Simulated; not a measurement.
Reaction (formal exchange of groups at the Si–C bond): `C[SiH](Cl)S[SiH2]Cl` + `C=C/C=C\C` → `C=C[SiH](Cl)S[SiH2]Cl` + `C/C=C\C`

Isolated molecules relaxed with PBE0-D4/def2-TZVP; ΔE leaves out vibrations. CBS: MP2 limit from def2 TZ/QZ plus the TZ coupled-cluster correction, frozen cores. Double bonds are as drawn, so ΔE can hold a change between cis and trans. Functionals use def2-TZVPP. B3LYP here is the variant with VWN-RPA as its local correlation; programs differ in this. Each species was taken in one conformer, which may not be the lowest.

`C[SiH](Cl)S[SiH2]Cl`:

```xyz
12

C     0.877   -1.807    1.366
Si   -0.212   -0.620    0.453
Cl   -1.059   -1.553   -1.176
S     1.024    1.010   -0.169
Si   -0.296    2.073   -1.450
Cl   -2.058    2.559   -0.514
H     1.674   -2.176    0.718
H     0.288   -2.659    1.716
H     1.328   -1.315    2.231
H    -1.336   -0.121    1.273
H    -0.644    1.286   -2.650
H     0.414    3.322   -1.798
```

`C=C/C=C\C`:

Cartesian coordinates in Å:
```
C 1.311 -2.103 -0.038
C 0.732 -0.914 -0.207
C -0.309 -0.400 0.657
C -0.931 0.779 0.544
C -0.703 1.828 -0.487
H 1.023 -2.759 0.777
H 2.088 -2.457 -0.705
H 1.054 -0.293 -1.038
H -0.601 -1.052 1.477
H -1.695 1.011 1.283
H -0.419 2.775 -0.016
H -1.623 2.025 -1.046
H 0.074 1.562 -1.202
```

`C=C[SiH](Cl)S[SiH2]Cl`:

Cartesian coordinates in Å:
```
C -0.367 1.959 0.636
C -0.356 1.249 -0.488
Si -1.329 -0.296 -0.753
Cl -2.440 -0.687 0.932
S -0.055 -1.943 -1.231
Si 1.437 -1.669 0.258
Cl 2.924 -0.394 -0.362
H 0.235 2.856 0.751
H -0.976 1.670 1.487
H 0.281 1.573 -1.310
H -2.265 -0.211 -1.895
H 0.853 -1.112 1.496
H 2.057 -2.992 0.479
```

`C/C=C\C`:

```xyz
12

C     0.403    1.392    0.736
C     0.706    0.572   -0.472
C     0.174   -0.598   -0.814
C    -0.857   -1.379   -0.073
H     1.307    1.552    1.333
H     0.040    2.384    0.450
H    -0.347    0.935    1.382
H     1.452    0.994   -1.143
H     0.522   -1.050   -1.740
H    -0.478   -2.372    0.188
H    -1.178   -0.892    0.848
H    -1.744   -1.538   -0.694
```

```
          level  ΔE (kJ/mol)
       B3LYP-D4         28.8
        ωB97X-V         24.8
        ωB97M-V         24.8
         B2PLYP         31.4
           PBE0         33.3
          B3LYP         34.7
 MP2/def2-TZVPP         27.4
CCSD/def2-TZVPP         25.6
```

(1) What does CCSD(T)/CBS give? (An estimate is asked.)

Largest T1 diagnostic among the species: 0.011.

Answers

(1) The program gave: +26.4 kJ/mol. The listed levels differ from it by 2.4, -1.6, -1.6, 5.0, 6.9, 8.3, 1.0, -0.8 kJ/mol.

The D4 term adds −5.9 kJ/mol with B3LYP and −3.6 kJ/mol with PBE0; it sums over pairs of atoms, weighted by their polarisabilities, and B3LYP, whose exchange is more repulsive, gets the larger term.

CCSD(T)/CBS has its own doubt, a few kJ/mol and more with outer-core shells, so smaller differences from it don't rank the levels.

Wall times of runs on species here (12 to 13 atoms): PBE0-D4/def2-TZVPP single point (4 runs), 1.8 to 2.1 s each on 2 to 4 threads, plus one NVIDIA H100 GPU for 2 of the runs; B3LYP-D4/def2-TZVPP single point (4 runs), 2.3 to 3.8 s each on 2 to 4 threads, plus one NVIDIA H100 GPU for 2 of the runs; B97M-V/def2-TZVPP single point (2 runs), 6.5 to 7 s each on 4 threads; wB97M-V/def2-TZVPP single point (4 runs), 3.7 to 9 s each on 2 to 4 threads, plus one NVIDIA H100 GPU for 2 of the runs; CCSD(T)/def2-TZVPP single point (4 runs), 9.5 s to 2.5 min each on 2 to 4 threads, plus one NVIDIA H100 GPU for 2 of the runs; PBE0-D4/def2-TZVP vibrational analysis (2 runs), 96 s to 2.2 min each on 4 threads. They ran on various AMD EPYC and Arm Neoverse processors. The hosts and some GPUs were shared, so the times are rough. The program was a development build.
